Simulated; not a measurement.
Reactions of `CBC(C)Cl`.

Program: an electronic-structure code. Geometries: PBE0-D4/def2-TZVP. ΔE: electronic, gas phase. CCSD(T)/CBS is the MP2 limit (def2-TZVPP, def2-QZVPP) plus CCSD(T) − MP2 in def2-TZVPP, frozen cores. This one scheme is used for every species. Functionals use def2-TZVPP. B3LYP here is the variant with VWN-RPA as its local correlation; programs differ in this. Elements past krypton have def2 core potentials. For Br, Ge, I, Te outer-core shells are correlated without core-valence functions, which leaves a few kJ/mol of doubt a bond. Scalar relativity is left out up to krypton. Each species was taken in one conformer, which may not be the lowest. Close contacts that the SMILES don't draw, and that count in the energies: Cl···B 2.30 Å in `CBC(C)Cl`; Br···B 2.47 Å in `CBCBr`; Cl···B 2.13 Å in `BC(C)Cl`.

```
                                                     reaction  B3LYP-D4 (kJ/mol)  r2SCAN-D4 (kJ/mol)  CCSD(T)/CBS(def2) (kJ/mol)
                    `CBC(C)Cl` + `BrCI` → `CBCBr` + `CC(Cl)I`                -13                 -15                         -18
  `CBC(C)Cl` + `N[SiH2][AlH2]` → `CN[SiH2][AlH2]` + `BC(C)Cl`                 88                  91                          91
    `CBC(C)Cl` + `C#C[BH][ZnH]` → `C#CBBC` + `C[CH](Cl)[ZnH]`                 26                  27                          27
`CBC(C)Cl` + `C[CH](C)[GeH3]` → `C[BH][GeH3]` + `CC(C)C(C)Cl`                 26                  26                          22
        `CBC(C)Cl` + `O[SiH](O)S` → `CS[SiH](O)O` + `BC(C)Cl`                 56                  56                          56
                         `CBC(C)Cl` + HCl → `CC(Cl)Cl` + `BC`                 75                  80                          77
   `CBC(C)Cl` + `N[SiH2][TeH]` → `BC(C)Cl` + `C[SiH](N)[TeH]`                  2                   0                          -2
                        `CBC(C)Cl` + `CCS` → `CBSCC` + `CCCl`                -94                 -94                         -93
                            `CBC(C)Cl` + PH₃ → `CBP` + `CCCl`                -20                 -20                         -19
                      `CBC(C)Cl` + `O=CO` → `CBOC=O` + `CCCl`               -105                 -97                        -103
```

Largest T1 diagnostic: 0.016, for `O=CO`.

Wall-clock times of runs on species here (2 to 17 atoms): PBE0-D4/def2-TZVPP single point (27 runs), 0.2 to 10 s each on 2 to 4 threads, plus one NVIDIA H100 GPU for one of the runs; r2SCAN-D4/def2-TZVPP single point (27 runs), 0.6 to 12 s each on 2 to 4 threads, plus one NVIDIA H100 GPU for one of the runs; PBE0-D4/def2-TZVP relaxation (27 runs), 0.65 s to 2 min each on 2 to 4 threads, plus one NVIDIA H100 GPU for one of the runs; PBE0-D4/def2-TZVP vibrational analysis (19 runs), 1.5 s to 12 min each on 2 to 4 threads. They ran on various AMD EPYC, Arm Neoverse and Intel Xeon processors (where recorded). Some hosts and some GPUs were shared with other jobs. The program was a development build.
